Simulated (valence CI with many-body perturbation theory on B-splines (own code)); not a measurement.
## Level structure of No XX

Computed by configuration interaction combined with many-body perturbation theory (CI+MBPT): five valence electrons over a frozen Dirac-Fock core [Xe] 4f14 5d10, radial functions for each j: 7 s, 7 p, 7 d, 7 f, 4 g, 2 h, with the one-electron correlation potential Σ1 (screened to all orders), the two-electron term Σ2, the three-electron term Σ3, Breit, model QED; selected single and double excitations, second order for the rest, scaled by the run's own slope (own B-spline code, finite nucleus).

No measured spectrum was set against this ion. As an estimate, terms of the open shell hold to a few per cent of their energy, and close levels can change places; configurations with another count of f electrons can be misplaced by thousands of cm⁻¹. Among the levels kept, up to 1200 cm⁻¹ of a level comes from second order outside the variational space, and about a tenth of that is noise between levels of different J, which matters for small intervals.

Levels 136 to 180 of 219, with energies above the lowest level, (5f5/2^3 6s^2) J=9/2. "Leading %" is the weight of the configuration and term that name the level; weights of strongly mixed levels are sums over their largest components and can fall short. In the jj column 3d3/2^4 stands for four electrons in 3d with j = 3/2.

| No. | Configuration | Term | J | E (cm⁻¹) | Leading % | Leading jj | g | Second component |
| --- | --- | --- | --- | --- | --- | --- | --- | --- |
| 136 | 5f4 6s | 4F | 5/2 | 261530 | 33 | 5f5/2^2 5f7/2^2 6s (49 %) | 0.997 | 13 % 5f4 6s 4G |
| 137 | 5f4 6s | 4F | 7/2 | 262270 | 16 | 5f5/2^2 5f7/2^2 6s (60 %) | 1.053 | 16 % 5f4 6s 2G |
| 138 | 5f4 6s | 4D | 1/2 | 262330 | 40 | 5f5/2^2 5f7/2^2 6s (49 %) | 0.965 | 27 % 5f4 6s 4P |
| 139 | 5f4 6s | 4G | 5/2 | 263180 | 37 | 5f5/2^2 5f7/2^2 6s (80 %) | 0.931 | 16 % 5f4 6s 4F |
| 140 | 5f3 6s 6p | 6G | 3/2 | 263520 | 30 | 5f5/2^3 6s 6p1/2 (61 %) | 0.544 | 21 % 5f3 6s 6p 4F |
| 141 | 5f4 6s | 4H | 9/2 | 263980 | 27 | 5f5/2^2 5f7/2^2 6s (88 %) | 1.106 | 11 % 5f4 6s 2G |
| 142 | 5f4 6s | 4I | 15/2 | 263980 | 49 | 5f5/2^2 5f7/2^2 6s (86 %) | 1.118 | 15 % 5f4 6s 2K |
| 143 | 5f3 6s 6p | 6I | 7/2 | 264320 | 24 | 5f5/2^3 6s 6p1/2 (53 %) | 0.796 | 23 % 5f3 6s 6p 4H |
| 144 | 5f4 6s | 2H | 11/2 | 264830 | 23 | 5f5/2^2 5f7/2^2 6s (60 %) | 1.039 | 23 % 5f4 6s 4I |
| 145 | 5f4 6s | 4H | 13/2 | 264970 | 54 | 5f5/2^2 5f7/2^2 6s (57 %) | 1.145 | 15 % 5f4 6s 2I |
| 146 | 5f4 6s | 4K | 13/2 | 265580 | 26 | 5f5/2^2 5f7/2^2 6s (56 %) | 1.110 | 20 % 5f4 6s 6G |
| 147 | 5f4 6s | 4M | 21/2 | 266120 | 76 | 5f5/2^2 5f7/2^2 6s (77 %) | 1.119 | 24 % 5f4 6s 2N |
| 148 | 5f4 6s | 4G | 5/2 | 266460 | 25 | 5f5/2^2 5f7/2^2 6s (67 %) | 0.904 | 23 % 5f4 6s 4F |
| 149 | 5f4 6s | 4H | 9/2 | 267260 | 18 | 5f5/2^3 6s 6p1/2 (36 %) | 0.998 | 10 % 5f3 6s 6p 4H |
| 150 | 5f4 6s | 4G | 9/2 | 268580 | 40 | 5f5/2^2 5f7/2^2 6s (44 %) | 1.105 | 13 % 5f4 6s 2H |
| 151 | 5f4 6s | 4D | 3/2 | 269300 | 27 | 5f5/2^3 5f7/2 6s (50 %) | 1.038 | 26 % 5f4 6s 4F |
| 152 | 5f4 6s | 2L | 15/2 | 269450 | 48 | 5f5/2^2 5f7/2^2 6s (50 %) | 1.027 | 27 % 5f4 6s 4K |
| 153 | 5f4 6s | 4H | 11/2 | 269520 | 34 | 5f5/2^2 5f7/2^2 6s (64 %) | 1.057 | 14 % 5f4 6s 4I |
| 154 | 5f4 6s | 4H | 7/2 | 271260 | 27 | 5f5/2^2 5f7/2^2 6s (61 %) | 0.926 | 20 % 5f4 6s 4G |
| 155 | 5f4 6s | 4G | 9/2 | 271260 | 21 | 5f5/2^2 5f7/2^2 6s (38 %) | 1.028 | 16 % 5f4 6s 4H |
| 156 | 5f4 6s | 4G | 9/2 | 271740 | 33 | 5f5/2^2 5f7/2^2 6s (44 %) | 1.126 | 13 % 5f4 6s 2G |
| 157 | 5f4 6s | 2M | 17/2 | 271810 | 47 | 5f5/2^2 5f7/2^2 6s (56 %) | 1.060 | 20 % 5f4 6s 4K |
| 158 | 5f4 6s | 2I | 11/2 | 272000 | 25 | 5f5/2^2 5f7/2^2 6s (60 %) | 1.063 | 16 % 5f4 6s 2H |
| 159 | 5f4 6s | 2K | 13/2 | 272010 | 31 | 5f5/2^2 5f7/2^2 6s (60 %) | 1.033 | 23 % 5f4 6s 4I |
| 160 | 5f4 6s | 4G | 7/2 | 272200 | 41 | 5f5/2^2 5f7/2^2 6s (72 %) | 1.053 | 31 % 5f4 6s 4F |
| 161 | 5f3 6s 6p | 4K | 11/2 | 273400 | 10 | 5f5/2^2 5f7/2 6s 6p1/2 (43 %) | 1.053 | 10 % 5f3 6s 6p 6I |
| 162 | 5f3 6s 6p | 6H | 5/2 | 273720 | 24 | 5f5/2^3 6s 6p1/2 (54 %) | 0.743 | 11 % 5f4 6s 4G |
| 163 | 5f4 6s | 4L | 19/2 | 274150 | 35 | 5f5/2^2 5f7/2^2 6s (56 %) | 1.066 | 25 % 5f4 6s 4M |
| 164 | 5f4 6s | 4F | 7/2 | 274540 | 28 | 5f5/2^2 5f7/2^2 6s (52 %) | 1.072 | 19 % 5f4 6s 4H |
| 165 | 5f4 6s | 2K | 13/2 | 275330 | 45 | 5f5/2 5f7/2^3 6s (64 %) | 0.999 | 22 % 5f4 6s 4I |
| 166 | 5f4 6s | 2F | 7/2 | 276300 | 23 | 5f5/2^2 5f7/2^2 6s (51 %) | 1.113 | 18 % 5f4 6s 4F |
| 167 | 5f4 6s | 4F | 5/2 | 276380 | 25 | 5f5/2^2 5f7/2^2 6s (30 %) | 1.078 | 13 % 5f4 6s 2D |
| 168 | 5f3 6s 6p | 6K | 13/2 | 277320 | 29 | 5f5/2^2 5f7/2 6s 6p1/2 (60 %) | 1.069 | 17 % 5f3 6s 6p 6I |
| 169 | 5f4 6s | 2I | 11/2 | 277390 | 17 | 5f5/2^2 5f7/2^2 6s (47 %) | 1.058 | 12 % 5f4 6s 4G |
| 170 | 5f4 6s | 4I | 9/2 | 278330 | 20 | 5f5/2^2 5f7/2^2 6s (38 %) | 0.964 | 9 % 5f4 6s 4F |
| 171 | 5f4 6s | 4K | 15/2 | 278420 | 54 | 5f5/2^2 5f7/2^2 6s (77 %) | 1.088 | 22 % 5f4 6s 4I |
| 172 | 5f4 6s | 4G | 5/2 | 279100 | 22 | 5f5/2^2 5f7/2^2 6s (58 %) | 0.918 | 17 % 5f4 6s 2F |
| 173 | 5f4 6s | 4K | 17/2 | 279120 | 56 | 5f5/2^2 5f7/2^2 6s (90 %) | 1.127 | 37 % 5f4 6s 2L |
| 174 | 5f4 6s | 4G | 11/2 | 279350 | 28 | 5f5/2^2 5f7/2^2 6s (61 %) | 1.080 | 16 % 5f4 6s 2I |
| 175 | 5f4 6s | 4I | 9/2 | 279560 | 23 | 5f5/2^2 5f7/2^2 6s (37 %) | 0.996 | 10 % 5f4 6s 4F |
| 176 | 5f3 6s 6p | 6G | 5/2 | 280210 | 19 | 5f5/2^2 5f7/2 6s 6p1/2 (43 %) | 0.922 | 14 % 5f3 6s 6p 6H |
| 177 | 5f4 6s | 4I | 15/2 | 280830 | 42 | 5f5/2 5f7/2^3 6s (84 %) | 1.052 | 25 % 5f4 6s 2L |
| 178 | 5f4 6s | 4P | 1/2 | 280870 | 27 | 5f5/2^2 5f7/2^2 6s (43 %) | 1.322 | 14 % 5f4 6s 4D |
| 179 | 5f4 6s | 2H | 9/2 | 280910 | 26 | 5f5/2^2 5f7/2^2 6s (48 %) | 1.085 | 20 % 5f4 6s 4H |
| 180 | 5f4 6s | 2G | 7/2 | 281040 | 17 | 5f5/2^2 5f7/2^2 6s (53 %) | 0.987 | 15 % 5f4 6s 4H |

Where two levels of one J and parity lie close, their mixing, g and order are uncertain.

The calculation behind this took 29 min on one thread of Intel Xeon at 2.3 GHz. The host was shared, so the time is rough.
